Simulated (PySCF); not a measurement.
B2F4, charge +1, doublet, geometry from GFN2-xTB (a state made from the parent by changing its charge; the spin is typed, not shown lowest); CCSD/STO-3G run with PySCF.

A correct input:

PySCF was given this input:
```python
from pyscf import gto, scf, cc

mol = gto.Mole()
mol.atom = '''
F 
B  1 1.269631
F  2 1.269631 1 127.585979
B  2 1.965106 1 116.207011 3 -180.000000
F  4 1.269631 2 116.207010 1 84.861954
F  4 1.269631 5 127.585979 2 179.999999
'''
mol.basis = 'sto-3g'
mol.charge = 1
mol.spin = 1
mol.verbose = 4
mol.build()

mf = scf.UHF(mol)
mf.kernel()

mycc = cc.CCSD(mf)
mycc.kernel()
print('E(CCSD) = %.10f' % mycc.e_tot)
```

It converges to -441.03366 Eh.

Edit:
```diff
 mf = scf.UHF(mol)
-mf.kernel()
```

Question: Predict the outcome of the edited job.

Answer: The SCF wasn't run ahead of the correlated step. The program accepts it and gives the same energy as the correct input, -441.03366 Eh, so here the slip does no harm.

Edit:
```diff
 mf = scf.UHF(mol)
-mf.kernel()
+mf.kernel
+print('E =', mf.e_tot)
```

Question: What does the program do after this edit?

Answer: mf.kernel was named but not called. The script prints E = 0, as no SCF has run by then; the correlated step runs the SCF itself and ends at -441.03366 Eh, so the printed SCF energy alone is wrong.

Edit:
```diff
 mol.charge = 1
-mol.spin = 1
+mol.spin = 3
 mol.build()
```

Question: Predict the outcome of the edited job.

Answer: The spin was typed as 3, another state of the same parity. The run ends without an error, but with the wrong result: -440.67424 Eh against -441.03366 Eh for the correct input (225.5 kcal/mol). Signs: electrons (alpha, beta) 24, 21 in place of 23, 22; <S^2> 3.77 in place of 0.76.

Edit:
```diff
 mol.basis = 'sto-3g'
-mol.charge = 1
 mol.spin = 1
```

Question: What happens when this is run?

Answer: The charge was left out. The program stops before any SCF cycle: `RuntimeError: Electron number 46 and spin 1 are not consistent`.
